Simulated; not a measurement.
Values are calculated unless marked as measured or tabulated.
All-electron atom: Cl+ in [Ne] 3s2 3p3 4s1 (not the ground configuration). Level of theory: scalar-relativistic Kohn-Sham, PW91, spin-unpolarised, spherical densities, finite nucleus; Fermi nuclear charge, rms radius 3.3654 fm (a radial shooting solver on a logarithmic mesh with Libxc functionals).

Normalised radial functions P(r) = r R(r), r in bohr:

| r | 2s |
|---|---|
| 0.004412 | 0.1599 |
| 0.005054 | 0.1810 |
| 0.005745 | 0.2030 |
| 0.006581 | 0.2290 |
| 0.00754 | 0.2577 |
| 0.008639 | 0.2893 |
| 0.009818 | 0.3217 |
| 0.01125 | 0.3589 |
| 0.01289 | 0.3989 |
| 0.01465 | 0.4388 |
| 0.01678 | 0.4831 |
| 0.01923 | 0.5287 |
| 0.02185 | 0.5718 |
| 0.02503 | 0.6164 |
| 0.02868 | 0.6579 |
| 0.03286 | 0.6940 |
| 0.03735 | 0.7204 |
| 0.04279 | 0.7370 |
| 0.04902 | 0.7379 |
| 0.05572 | 0.7203 |
| 0.06383 | 0.6777 |
| 0.07313 | 0.6060 |
| 0.08312 | 0.5083 |
| 0.09523 | 0.3697 |
| 0.1091 | 0.1945 |
| 0.125 | -0.0156 |
| 0.1421 | -0.2404 |
| 0.1628 | -0.4993 |
| 0.1865 | -0.7657 |
| 0.2119 | -1.0078 |
| 0.2428 | -1.2373 |
| 0.2782 | -1.4181 |
| 0.3162 | -1.5279 |
| 0.3622 | -1.5683 |
| 0.415 | -1.5258 |
| 0.4754 | -1.4059 |
| 0.5404 | -1.2357 |
| 0.6191 | -1.0158 |
| 0.7093 | -0.7820 |
| 0.8061 | -0.5727 |
| 0.9236 | -0.3815 |
| 1.058 | -0.2333 |
| 1.203 | -0.1345 |
| 1.378 | -0.0674 |
| 1.579 | -0.0299 |
| 1.808 | -0.0115 |
| 2.055 | -0.0041 |
| 2.355 | -0.0011 |
| 2.698 | -0.0003 |
| 3.066 | -0.0001 |
| 3.513 | 0.0000 |
| 4.025 | 0.0000 |
| 4.574 | 0.0000 |
| 5.241 | 0.0000 |
| 6.004 | 0.0000 |
| 6.879 | 0.0000 |
| 7.819 | 0.0000 |
| 8.958 | 0.0000 |
| 10.26 | 0.0000 |
| 11.66 | 0.0000 |
| 13.36 | 0.0000 |

2s: eigenvalue -273.32 eV, 1 radial node at r = 0.124 bohr, <r> = 0.444 bohr, 90 % of the charge inside 0.694 bohr.

Cost: the calculation behind this took 0.08 s of wall time on one thread (processor not recorded).
